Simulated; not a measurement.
Consider the redistribution: `N[Si@H](Cl)[Si@@H](N)F` + `C[CH2][AlH2]` → `C[Si@H](N)[Si@@H](N)F` + `[AlH2][CH2]Cl`.

Calculated with an electronic-structure code (gas phase, PBE0-D4/def2-TZVP geometries, no zero-point term in ΔE). CCSD(T)/CBS adds triple-zeta CCSD(T) − MP2 to the extrapolated MP2 energy (def2 sets, frozen cores). DFT in def2-TZVPP. B3LYP here is the variant with VWN-RPA as its local correlation; programs differ in this. Each species was taken in one conformer, which may not be the lowest.

| level | ΔE (eV) |
| --- | --- |
| ωB97X-V | 1.33 |
| ωB97M-V | 1.34 |
| B3LYP | 1.33 |
| HF/def2-TZVPP | 1.41 |
| MP2/def2-TZVPP | 1.39 |
| CCSD/def2-TZVPP | 1.34 |
| SCS-MP2/def2-QZVPP | 1.37 |
| MP2/CBS(def2) | 1.40 |

(1) What does CCSD(T)/CBS give? (Best estimate.)

Largest T1 diagnostic among the species: 0.011.

Results:

(1) The calculation gave: +1.34 eV. The listed levels differ from it by -0.01, 0.00, -0.01, 0.07, 0.05, 0.00, 0.03, 0.06 eV.

From PBE to PBE0 (25 % exact exchange), in def2-TZVPP and without D4, ΔE moves by +0.04 eV.

CCSD(T)/CBS has its own doubt, a few kJ/mol and more with outer-core shells, so smaller differences from it don't rank the levels.

Wall-clock times of runs on species here: PBE0-D4/def2-TZVP vibrational analysis (2 runs), 58 to 61 s each. They ran on 2 threads of Arm Neoverse V1 (where recorded). Some shared hosts; development build.
